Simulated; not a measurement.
Results of a calculation; reference values are marked as such.
Problem. Excited configurations of Po II: one electron is placed in a higher orbital outside [Hg] 6p2. The ground configuration is [Hg] 6p3. Level of theory: Dirac Kohn-Sham, BLYP, spin-unpolarised, spherical densities, finite nucleus; open shells fill j = l - 1/2 first; Fermi nuclear charge, rms radius 5.5628 fm (a radial shooting solver on a logarithmic mesh with Libxc functionals). Excitation = E - E(ground); binding = E(ion) - E, where the ion is the core of charge +2; n* = 2/sqrt(2 binding) in atomic units, and the quantum defect is n - n*.

| outer orbital | excitation (eV) | binding (eV) | n* | quantum defect | eigenvalue (eV) | <r> (bohr) |
|---|---|---|---|---|---|---|
| 5f5/2 | 12.025 | 3.642 | 3.865 | 1.135 | -2.334 | 7.663 |
| 6d3/2 | 8.727 | 6.941 | 2.800 | 3.200 | -4.611 | 4.631 |
| 6f5/2 | 13.032 | 2.635 | 4.544 | 1.456 | -1.867 | 12.73 |
| 7s1/2 | 7.192 | 8.476 | 2.534 | 4.466 | -6.423 | 5.043 |
| 7d3/2 | 11.785 | 3.883 | 3.744 | 3.256 | -2.907 | 9.504 |

Estimate the row for 7p1/2.

Solution. excitation (eV) 9.218; binding (eV) 6.450; n* 2.905; quantum defect 4.095; eigenvalue (eV) -4.822; <r> (bohr) 6.092. The Delta-SCF ionisation energy is 15.668 eV (NIST Atomic Spectra Database: 19 eV, semi-empirical). Self-interaction in the functional shifts the binding energies and quantum defects, so they are the method's values and not measured ones. Spin polarisation and multiplet splitting are left out, so open shells lie too high by an amount that depends on their filling.

Beside tabulated values, note that spin-unpolarised runs miss the spin-polarisation part of the exchange energy of open shells.

Run times: 8 timed runs behind this needed 0.18 to 0.44 s of wall time each (median 0.2 s), on one thread (processor not recorded).
